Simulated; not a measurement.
Values are calculated unless marked as measured or tabulated.
Coulomb parameter of the 5f shell of the neptunium ion Np+ in the model configuration [Rn] 5f4 6d1 7s1, as a second difference U = [E(n + 0.5) + E(n - 0.5) - 2 E(n)] / (0.5)^2 with all orbitals relaxed. "Bare": the charge of the atom changes with n. "Screened": the 7s shell takes up the change at fixed total charge, which measures U(5f,5f) + U(7s,7s) - 2 U(5f,7s). Level of theory: scalar-relativistic Kohn-Sham, r2SCAN, spin-unpolarised, spherical densities, finite nucleus; meta-GGA in the generalised Kohn-Sham scheme; Fermi nuclear charge, rms radius 5.7436 fm (a radial shooting solver on a logarithmic mesh with Libxc functionals).

case                  configuration  E - E(n) (eV)
start              [Rn] 5f4 6d1 7s1          0.000
bare +0.5        [Rn] 5f4.5 6d1 7s1         -3.790
bare -0.5        [Rn] 5f3.5 6d1 7s1          6.569
screened +0.5  [Rn] 5f4.5 6d1 7s0.5         -0.136
screened -0.5  [Rn] 5f3.5 6d1 7s1.5          0.892

U(bare) = 11.113 eV, U(screened by 7s) = 3.024 eV, against the Slater integral F0(5f,5f) = 17.900 eV with frozen orbitals.

Run times: 5 timed runs behind this took 0.16 to 0.19 s of wall time each (median 0.17 s), on one thread (processor not recorded).
